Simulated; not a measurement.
A set of 12 reactions (redistribution), with CCSD(T)/CBS values in kJ/mol:

```json
{"reaction": "`O[SiH2]B(F)Cl` + `[F][Al]([F])[Br]` → `O[SiH2]B(F)Br` + `[F][Al]([F])[Cl]`", "ΔE": "6.9"}
{"reaction": "`N[SiH2][NH][GeH2][NH2]` + `NB(F)Br` → `[NH2][GeH2][NH][SiH](N)F` + `NBBr`", "ΔE": "-51.9"}
{"reaction": "`B[CH2][SnH3]` + `BB([SiH3])S` → `B[B]([SiH3])[SnH3]` + `BCS`", "ΔE": "142.2"}
{"reaction": "`[OH][Ga]([F])[Br]` + `FC[SiH2]F` → `[F][Ga]([F])[Br]` + `OC[SiH2]F`", "ΔE": "-18.6"}
{"reaction": "`[OH][Ga]([F])[Br]` + `SC=[Se]` → `[F][GaH][Br]` + `OC(S)=[Se]`", "ΔE": "75.1"}
{"reaction": "`[F][Sn]([F])([F])[GeH3]` + `NP(O)O` → `[NH2][Sn]([F])([F])[F]` + `O[P](O)[GeH3]`", "ΔE": "94.7"}
{"reaction": "`BN([SiH3])[SiH2]C` + `C[AsH]C[SiH3]` → `[SiH3]C[AsH][SiH3]` + `BN(C)[SiH2]C`", "ΔE": "63.8"}
{"reaction": "`OB1CCN1` + `O[SiH2]S[SiH3]` → `B1CCN1` + `O[SiH](O)S[SiH3]`", "ΔE": "1.8"}
{"reaction": "`[CH3][In]([F])[O][SiH3]` + `FCN[SiH2]Cl` → `[F][In]([F])[O][SiH3]` + `CCN[SiH2]Cl`", "ΔE": "-56.8"}
{"reaction": "`C[SiH](F)Cl` + `C=NB[SeH]` → `C[Si](F)(Cl)[SeH]` + `BN=C`", "ΔE": "-8.3"}
{"reaction": "`C[O][GeH]([F])[AlH2]` + `C[O][SbH][F]` → `C[O][GeH]([F])[O]C` + `[F][SbH][AlH2]`", "ΔE": "-31.2"}
{"reaction": "`C[O][Ge][OH]` + `CS[Si]N` → `C[O][Ge][S]C` + `N[Si]O`", "ΔE": "-27.8"}
```

Program: an electronic-structure code. Geometries: PBE0-D4/def2-TZVP. ΔE: electronic, gas phase. CBS: MP2 limit from def2 TZ/QZ plus the TZ coupled-cluster correction, frozen cores. This one scheme is used for every species. DFT in def2-TZVPP. B3LYP here is the variant with VWN-RPA as its local correlation; programs differ in this. Elements past krypton have def2 core potentials. For As, Br, Ga, Ge, In, Sb, Se, Sn outer-core shells are correlated without core-valence functions, which leaves a few kJ/mol of doubt a bond. Scalar relativity is left out up to krypton. Each species was taken in one conformer, which may not be the lowest.

(1) Give the mean, mean absolute and largest difference (level minus CCSD(T)/CBS, kJ/mol) for: PBE-D4, r2SCAN-D4, B3LYP-D4, ωB97M-V, PBE, r2SCAN, PBE0, HF/def2-TZVPP, MP2/def2-TZVPP, SCS-MP2/def2-TZVPP, CCSD/def2-TZVPP, CCSD(T)/def2-TZVPP, HF/CBS(def2), MP2/CBS(def2). (Best estimate.)

The largest T1 diagnostic in the set is 0.017, for `[F][In]([F])[O][SiH3]` (customary mark 0.02).

CCSD(T)/CBS is a level of theory with its own doubt, and the functionals carry their triple-zeta basis error, so these figures describe this set and don't rank the functionals.

Answers

(1) The calculation gave: 
```
             level  mean  mean absolute  largest
            PBE-D4  -0.9            7.6    -20.5
         r2SCAN-D4  -0.4            3.7    -15.2
          B3LYP-D4   0.2            4.3    -12.4
           ωB97M-V  -0.1            3.8    -17.3
               PBE   0.2            7.8    -19.5
            r2SCAN  -0.1            3.8    -15.0
              PBE0   0.1            6.6    -18.0
     HF/def2-TZVPP   1.3            7.0    -18.7
    MP2/def2-TZVPP   2.0            3.9     10.7
SCS-MP2/def2-TZVPP   2.2            3.8      7.9
   CCSD/def2-TZVPP   1.0            3.5     -8.4
CCSD(T)/def2-TZVPP   0.8            3.4     -6.5
      HF/CBS(def2)   1.2            7.1    -15.8
     MP2/CBS(def2)   1.2            2.7      7.2
```

Wall-clock times of runs on species here (4 to 15 atoms): PBE-D4/def2-TZVPP single point (47 runs), 0.85 to 9.1 s each on 2 to 4 threads, plus one NVIDIA H100 GPU for 4 of the runs; B3LYP-D4/def2-TZVPP single point (47 runs), 1.4 to 17 s each on 2 to 4 threads, plus one NVIDIA H100 GPU for 4 of the runs; r2SCAN-D4/def2-TZVPP single point (47 runs), 1.7 to 13 s each on 2 to 4 threads, plus one NVIDIA H100 GPU for 4 of the runs; wB97M-V/def2-TZVPP single point (47 runs), 3.7 to 29 s each on 2 to 4 threads, plus one NVIDIA H100 GPU for 4 of the runs; PBE0-D4/def2-TZVP relaxation (47 runs), 5.5 s to 2.4 min each on 2 to 4 threads, plus one NVIDIA H100 GPU for 5 of the runs; PBE0-D4/def2-TZVP vibrational analysis (40 runs), 12 s to 5.4 min each on 2 to 4 threads, plus one NVIDIA H100 GPU for 2 of the runs. They ran on various AMD EPYC, Arm Neoverse and Intel Xeon processors (where recorded). Some hosts and some GPUs were shared, so the times are rough. The program was a development build.
